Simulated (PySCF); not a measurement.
FGeH5OSi, SMILES F[SiH2][O][GeH3]. Heavy atoms are numbered as in [SiH2:1]([F:2])[O:3][GeH3:4]. Hydrogens are named by the atom that carries them.

Geometry: PBE0-D3(BJ)/def2-SVP. The structure was generated by enumeration, and PubChem lists no compound with its InChIKey, so it may never have been made. Other conformers were not sampled.

Method: CAM-B3LYP/def2-TZVP run with PySCF.

ESP charges are fitted to the potential on shells at 1.4 to 2.0 van der Waals radii. Atomic charges (e), one atom of each kind:

```
atom        Mulliken  meta-Löwdin  ESP fit    IAO
----------  --------  -----------  -------  -----
Si1 (SiH2)      0.63         1.16     0.61   1.30
F2             -0.34        -0.52    -0.28  -0.55
O3             -0.47        -0.82    -0.40  -0.86
Ge4 (GeH3)      0.31         0.65     0.36   0.75
H on Si1       -0.07        -0.14    -0.10  -0.18
H on Ge4        0.00        -0.06    -0.03  -0.10
```
